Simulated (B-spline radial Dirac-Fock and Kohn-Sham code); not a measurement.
## Ac⁷¹⁺: scattering cross sections and density moments

System: Ac⁷¹⁺, configuration 1s2 2s2 2p6 3s2 3p6.

Level of theory: relativistic Hartree-Fock (Dirac-Fock) wave functions, averaged over the configuration; a radial finite-basis atomic code.

* Sum of ⟨r⟩: 1.640 bohr
* Sum of ⟨r²⟩: 0.2284 bohr²
* Sum of ⟨1/r⟩: 519.51 per bohr
* Langevin diamagnetic susceptibility: -0.181 × 10⁻⁶ cm³/mol
* Lamb shielding (α²/3)Σ⟨1/r⟩: 9221 ppm

Coherent scattering is the Thomson cross section weighted by f₀², without anomalous dispersion; incoherent scattering is Klein-Nishina weighted by S. The Lamb formula is the non-relativistic shielding expression. Electron correlation is left out. A dash stands where the photon energy is too low for the impulse approximation behind that column.

| hν (keV) | coherent (b) | incoherent (b) | incoherent per electron (b) |
| --- | --- | --- | --- |
| 1 | 215.4 | – | – |
| 5 | 212.3 | – | – |
| 8.0478 | 207.3 | – | – |
| 20 | 172.8 | – | – |
| 30 | 138.3 | – | – |
| 100 | 38.70 | 5.046 | 0.280 |
| 200 | 13.50 | 5.528 | 0.307 |
| 1000 | 0.7713 | 3.643 | 0.202 |

Incoherent scattering overtakes coherent scattering between 200 and 1000 keV.

Values without a named source are computed, but for edge energies of neutral atoms, which are taken from tables.
